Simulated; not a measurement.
These are the eigenvalues of the occupied orbitals of an atom or ion with whole-number occupations (eV). Calculated with a radial shooting solver on a logarithmic mesh with Libxc functionals: Dirac Kohn-Sham, LDA (Slater exchange, Perdew-Wang correlation), spin-unpolarised, spherical densities, finite nucleus; Fermi nuclear charge, rms radius of each element as measured or else 0.836 A^(1/3) + 0.57 fm.

| orbital | eigenvalue |
|---|---|
| 1s1/2 | -216047.7 |
| 2s1/2 | -44911.08 |
| 2p1/2 | -44014.97 |
| 2p3/2 | -30004.90 |
| 3s1/2 | -12170.87 |
| 3p1/2 | -11680.96 |
| 3p3/2 | -8266.816 |
| 3d3/2 | -7446.600 |
| 3d5/2 | -6898.974 |
| 4s1/2 | -3565.012 |
| 4p1/2 | -3313.238 |
| 4p3/2 | -2325.630 |
| 4d3/2 | -1922.617 |
| 4d5/2 | -1771.668 |
| 4f5/2 | -1244.396 |
| 4f7/2 | -1199.320 |
| 5s1/2 | -976.7505 |
| 5p1/2 | -859.4980 |
| 5p3/2 | -566.0916 |
| 5d3/2 | -392.5343 |
| 5d5/2 | -352.5081 |
| 6s1/2 | -205.4460 |
| 6p1/2 | -159.8696 |
| 5f5/2 | -144.6230 |
| 5f7/2 | -135.4557 |
| 6p3/2 | -91.1451 |
| 6d3/2 | -36.0960 |
| 6d5/2 | -29.7357 |
| 7s1/2 | -25.4620 |
| 7p1/2 | -13.8166 |
| 7p3/2 | -5.5722 |

Which element is it, and in what charge state? The configuration may be excited. Open shells, if any, are shared by 2j + 1.

Answer. Z = 117, tennessine, charge 0: Ts in [Rn] 5f14 6d10 7s1 7p6. The list shows which subshells hold electrons but not how many an open one holds; the 1s level, -7939.6 hartree, gives Z - s = 126.0 by -(Z - s)^2/2, which with screening and relativity narrows Z to a few neighbours, and the depths of the outer levels then fix element, charge and occupations together.

Time and hardware: the calculation behind this took 0.28 s of wall time on one thread (processor not recorded).
